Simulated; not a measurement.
Coupled-cluster diagnostics for (ClBe-mu-NH2)2 (Be₂N₂Cl₂H₄).

Geometry of the singlet (PBE-D4/def2-SVP):

Cartesian coordinates in Å:
```
Be 1.0696 0.3659 0.1639
Cl 2.6925 1.2538 0.4629
N -0.0961 -0.2858 1.2240
Be -1.1063 -0.2424 -0.1489
Cl -2.9673 -0.3283 -0.3509
N 0.1548 0.0880 -1.2479
H -0.3659 0.2485 2.0619
H 0.1180 -1.2324 1.5759
H 0.4618 -0.7196 -1.8128
H 0.0389 0.8524 -1.9281
```

Correlated methods freeze 12 core orbitals.

Estimate the CCSD(T) correlation energy, the shares of MP2 and (T), T1 and the reference's ⟨S²⟩ for: charge 0, singlet, own geometry in def2-TZVP; and the rough time on 4 threads of Intel Xeon on a shared host.


```
                          state      basis  correlation (eV)  MP2 share (%)  (T) share (%)     T1  ⟨S²⟩ (pure)  wall time
charge 0, singlet, own geometry  def2-TZVP           -28.159           90.7            3.5  0.008  0.00 (0.00)    1.8 min
```
Customary marks for T1 are 0.02 (closed shells), 0.045 (open shells) and about 0.05 (3d metals). T1 stays under 0.02 throughout.
